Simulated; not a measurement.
Trial structure: [CH3]+, start shape: T-shaped.

```xyz
4

C     -0.2669     0.0000     0.0000
H     -0.2669     0.0000     1.0677
H     -0.2669     0.0000    -1.0677
H      0.8008     0.0000     0.0000
```
Charge +1, spin multiplicity 1.

Level of theory: frozen-core CCSD(T)/def2-TZVP, restricted.

After 6 energy evaluations the energy has fallen by 40.9 kcal/mol and the intended bonds are there, in a shape that is trigonal planar. The end point (D3h): minimum.

Final distances C1–H2 1.093 Å, C1–H3 1.093 Å, C1–H4 1.093 Å; angles at C1 120, 120, 120°.

Bonds are judged by distance (1.2 times the sum of covalent radii, 1.32 for bridging hydrogen, 1.5 where pieces are held stiffly; atoms across a flat four-ring of two O, N, S or halogen bridges, and doubly bridged s-block atoms, are not joined).
